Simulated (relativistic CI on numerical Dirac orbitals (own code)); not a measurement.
Inner-shell lines of Re LXXI

Method of calculation: Dirac-Coulomb-Breit CI, separate exchange-only KLI orbitals for each configuration, model QED (radiative potential, 1s self-energy scaled to tabulated hydrogen-like ionisation energies), unscaled Slater integrals (own radial code, finite nucleus).

Configuration list: 1s²2s²2p, 1s2s²2p², 1s2s²2p3p, 1s²2s2p², 1s2s2p³, 1s2s2p²3p. Levels of other configurations are missing.

The table holds the strongest lines. The upper levels have an inner-shell vacancy. Auger decay, open to those above the ionisation limit, is not computed, and radiative decays to configurations outside the model are missing too. Absolute energies can be off by a few tenths of a per cent, so close lines can change order. LS names give the leading component, which can be well under half, for lower levels too. Brackets number the levels in order of energy.

| λ (Å) | Upper | Lower | A (s⁻¹) | gA (s⁻¹) |
| --- | --- | --- | --- | --- |
| 0.205244 | 1s2s2p³ ⁴P°5/2 [16] | 1s²2s2p² ²D5/2 [5] | 8.23e+15 | 4.94e+16 |
| 0.205103 | 1s2s2p³ ⁴P°5/2 [16] | 1s²2s2p² ⁴P3/2 [4] | 9.84e+15 | 5.90e+16 |
| 0.205069 | 1s2s2p³ ⁴D°7/2 [24] | 1s²2s2p² ⁴P5/2 [8] | 1.24e+16 | 9.89e+16 |
| 0.205017 | 1s2s2p³ ⁴P°3/2 [28] | 1s²2s2p² ²S1/2 [9] | 1.25e+16 | 4.98e+16 |
| 0.204993 | 1s2s²2p² ²D5/2 [13] | 1s²2s²2p ²P°3/2 [3] | 1.27e+16 | 7.61e+16 |
| 0.199996 | 1s2s2p³ ⁴D°7/2 [24] | 1s²2s2p² ²D5/2 [5] | 6.31e+15 | 5.05e+16 |
| 0.199943 | 1s2s2p³ ²P°3/2 [17] | 1s²2s2p² ⁴P1/2 [2] | 1.84e+16 | 7.36e+16 |
| 0.199766 | 1s2s2p³ ²P°1/2 [18] | 1s²2s2p² ⁴P1/2 [2] | 2.23e+16 | 4.46e+16 |
| 0.19973 | 1s2s²2p² ²P1/2 [14] | 1s²2s²2p ²P°1/2 [1] | 2.36e+16 | 4.72e+16 |
| 0.19972 | 1s2s2p³ ²D°3/2 [30] | 1s²2s2p² ²D3/2 [7] | 2.32e+16 | 9.29e+16 |
| 0.199661 | 1s2s2p³ ²D°5/2 [26] | 1s²2s2p² ²D5/2 [5] | 2.26e+16 | 1.36e+17 |
| 0.199645 | 1s2s2p³ ⁴S°3/2 [25] | 1s²2s2p² ⁴P3/2 [4] | 2.73e+16 | 1.09e+17 |
| 0.199596 | 1s2s²2p² ²D3/2 [15] | 1s²2s²2p ²P°1/2 [1] | 2.02e+16 | 8.06e+16 |
| 0.199585 | 1s2s2p³ ⁴P°3/2 [28] | 1s²2s2p² ²D5/2 [5] | 1.33e+16 | 5.31e+16 |
| 0.199575 | 1s2s2p³ ⁴P°5/2 [34] | 1s²2s2p² ⁴P5/2 [8] | 1.70e+16 | 1.02e+17 |
| 0.199506 | 1s2s2p³ ²D°5/2 [31] | 1s²2s2p² ²D3/2 [7] | 8.00e+15 | 4.80e+16 |
| 0.199493 | 1s2s2p³ ²P°1/2 [36] | 1s²2s2p² ²P3/2 [10] | 3.04e+16 | 6.07e+16 |
| 0.199448 | 1s2s²2p² ²P3/2 [21] | 1s²2s²2p ²P°3/2 [3] | 3.48e+16 | 1.39e+17 |
| 0.19931 | 1s2s2p³ ²P°3/2 [35] | 1s²2s2p² ⁴P5/2 [8] | 2.53e+16 | 1.01e+17 |
| 0.199273 | 1s2s2p³ ²P°3/2 [37] | 1s²2s2p² ²P3/2 [10] | 1.68e+16 | 6.72e+16 |

Cost: the calculation behind this needed 0.51 s of wall time on one thread (processor not recorded).
